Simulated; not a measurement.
One composition, many first guesses: [MoF5]+, drawn as [F][Mo+]([F])([F])([F])[F]. Multiplicity 1 throughout.

Atoms are numbered as in this geometry, which each start damages in one way:

```xyz
6

Mo     0.0004     0.0001    -0.0002
F      1.1338    -0.6899     1.0574
F     -1.1343     0.6887    -1.0573
F      0.2040     1.5270     0.7770
F      0.9959    -0.4230    -1.3439
F     -1.1997    -1.1030     0.5669
```
Charge +1, spin multiplicity 1.

Method: PBE/def2-TZVP with def2 ECPs, restricted.

```json
[
 {"": "A", "start": "bond Mo1-F2 stretched by 0.9 A", "first stationary point": "minimum", "final structure": "same bonds", "point group": "D3h", "ΔE (kcal/mol)": "0.0"},
 {"": "B", "start": "positions of Mo1 and F6 exchanged", "first stationary point": "minimum", "final structure": "same bonds", "point group": "D3h", "ΔE (kcal/mol)": "0.0"},
 {"": "C", "start": "all coordinates scaled by 0.88", "first stationary point": "minimum", "final structure": "same bonds", "point group": "D3h", "ΔE (kcal/mol)": "0.0"},
 {"": "D", "start": "bond Mo1-F5 stretched by 0.9 A", "first stationary point": "minimum", "final structure": "same bonds", "point group": "D3h", "ΔE (kcal/mol)": "0.0"}
]
```

ΔE is the electronic energy of the final structure above the lowest one found. Bonds are judged by distance (1.2 times the sum of covalent radii, 1.32 for bridging hydrogen, 1.5 where pieces are held stiffly; atoms across a flat four-ring of two O, N, S or halogen bridges, and doubly bridged s-block atoms, are not joined). These are local relaxations, not a global search.
